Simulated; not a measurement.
Problem. The francium ion Fr4+, configuration [Hg] 6p3. Method: Dirac Kohn-Sham, PBEsol, spin-unpolarised, spherical densities, finite nucleus; open shells are shared between the two j in proportion to 2j + 1; Fermi nuclear charge, rms radius 5.6951 fm; computed with a radial shooting solver on a logarithmic mesh with Libxc functionals. Some entries of the table are withheld. Estimate them.

orbital  occ.  eigenvalue (hartree)  <1/r> (bohr^-1)
1s1/2       2             -3715.686            111.2
2s1/2       2                   (1)            27.81
2p1/2       2             -655.4036            27.78
2p3/2       4             -548.5637            21.36
3s1/2       2             -168.9278            10.17
3p1/2       2             -157.4884              (2)
3p3/2       4             -133.2485              (3)
3d3/2       4             -114.5728            8.300
3d5/2       6             -109.5190            7.940
4s1/2       2             -41.98321            4.344
4p1/2       2             -36.90379            4.237
4p3/2       4             -30.76753            3.653
4d3/2       4             -22.52155            3.467
4d5/2       6             -21.37940            3.340
4f5/2       6             -10.59575            3.044
4f7/2       8             -10.31556            2.996
5s1/2       2              -9.59820            1.876
5p1/2       2              -7.72711            1.762
5p3/2       4              -6.40562            1.548
5d3/2       4              -3.69280            1.308
5d5/2       6              -3.50748            1.263
6s1/2       2                   (4)           0.7812
6p1/2       1                   (5)           0.6943
6p3/2       2                   (6)           0.6221

Solution. 
(1) 2s1/2 eigenvalue (hartree): -680.3724
(2) 3p1/2 <1/r> (bohr^-1): 10.09
(3) 3p3/2 <1/r> (bohr^-1): 8.396
(4) 6s1/2 eigenvalue (hartree): -2.42094
(5) 6p1/2 eigenvalue (hartree): -1.90445
(6) 6p3/2 eigenvalue (hartree): -1.68304

The calculation behind this needed 0.15 s of wall time on one thread (processor not recorded).
